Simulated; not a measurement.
Consider the ligand exchange at a Ga–N bond: `C[N](C)[Ga]([OH])[N](C)C` + H–F → `C[N](C)[Ga]([OH])[F]` + dimethylamine.

Computed with an electronic-structure code on PBE0-D4/def2-TZVP structures; ΔE is electronic, products minus reactants. CCSD(T)/CBS is the MP2 limit (def2-TZVPP, def2-QZVPP) plus CCSD(T) − MP2 in def2-TZVPP, frozen cores. This one scheme is used for every species. Functionals use def2-TZVPP. For Ga outer-core shells are correlated without core-valence functions, which leaves a few kJ/mol of doubt a bond. Scalar relativity is left out up to krypton. Each species was taken in one conformer, which may not be the lowest.

Q: Is it downhill or uphill in electronic energy at CCSD(T)/CBS, and by how much? (Best estimate.)

A: The calculation gave: Downhill: ΔE = -54.8 kJ/mol.

Q: What do these levels give: r2SCAN-D4, B2PLYP, PBE, HF/def2-TZVPP, CCSD/def2-TZVPP, HF/CBS(def2)? (Best estimate.)

A: The calculation gave: r2SCAN-D4 -71.2, B2PLYP -74.9, PBE -75.1, HF/def2-TZVPP -96.5, CCSD/def2-TZVPP -64.1, HF/CBS(def2) -98.3 kJ/mol.

Largest T1 diagnostic among the species: 0.013.

In def2-TZVPP, CCSD(T) changes the Hartree–Fock value by +37.3 kJ/mol (the triples alone add +4.9 kJ/mol) and MP2 changes it by +41.2 kJ/mol. The D4 term adds +18.4 kJ/mol with B3LYP and +10.8 kJ/mol with PBE0; it sums over pairs of atoms, weighted by their polarisabilities, and B3LYP, whose exchange is more repulsive, gets the larger term.

B3LYP here is the variant with VWN-RPA as its local correlation; programs differ in this.

Wall times of runs on species here (2 to 10 atoms): CCSD(T)/def2-QZVPP single point, 0.75 s; PBE0-D4/def2-TZVP vibrational analysis (2 runs), 1.2 to 67 s each. They ran on 2 threads (processor not recorded). The program was a development build.
